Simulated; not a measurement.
The numbers below are computed, except where a source is named.
Ionisation of neutral curium, [Rn] 5f7 6d1 7s2, to [Rn] 5f7 7s2 as the strength of local exchange is varied. Code: a radial shooting solver on a logarithmic mesh with Libxc functionals. Model: Dirac Kohn-Sham, Slater X-alpha exchange (alpha = 2/3 is LDA exchange), no correlation, spin-unpolarised, spherical densities, point nucleus; open shells fill j = l - 1/2 first.

| alpha | E(Cm) (hartree) | exchange (hartree) | IE (eV) | -e of the level emptied (eV) | <r> of it (bohr) |
|---|---|---|---|---|---|
| 0.605 | -31295.2566 | -446.3557 | 4.201 | 1.107 (6d3/2) | 3.325 |
| 0.667 | -31341.0338 | -492.8502 | 4.675 | 1.468 (6d3/2) | 3.189 |
| 0.905 | -31517.4073 | -672.6149 | 6.711 | 3.125 (6d3/2) | 2.820 |
| 0.972 | -31567.2437 | -723.5881 | 7.342 | 3.661 (6d3/2) | 2.742 |
| ? | -31449.1076 | -602.8844 | 5.886 | 2.437 (6d3/2) | 2.943 |

Which alpha was used in the last row?

Answer. alpha = 0.813. NIST Atomic Spectra Database: 5.992 eV (measured). The Delta-SCF value meets it near alpha = 0.82. Spin polarisation and multiplet splitting are left out, so open shells lie too high by an amount that depends on their filling.

Beside tabulated values, note that spin-unpolarised runs miss the spin-polarisation part of the exchange energy of open shells.

Time and hardware: 10 timed runs behind this took 0.28 to 0.31 s of wall time each (median 0.29 s), on one thread (processor not recorded).
